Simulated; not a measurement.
OS (SMILES O=S), triplet, at a GFN2-xTB geometry.

Input for the program:
Input:
```yaml
crystal:
  periodic: [false, false, false]
  atoms:
    - {symbol: O, position_ang: [-0.00000000, -0.00000000, -0.97800273]}
    - {symbol: S, position_ang: [0.00000000, 0.00000000, 0.48900137]}
basis:
  gaussian:
    orbitals: 6-31G__.json
hamiltonian:
  xc: revpbe
magnetization: {spin_polarized: true, initial_magnetization: 2}
```
The basis file holds 6-31G** in the JSON format of the Basis Set Exchange.

**Question.** Predict the total energy from REVPBE/6-31G** in the program.

**Answer.** -473.2444 Eh

**Question.** Give the number of basis functions at the level REVPBE/6-31G**.

**Answer.** 34

**Question.** Predict the <S^2> from REVPBE/6-31G**.

**Answer.** 2.003
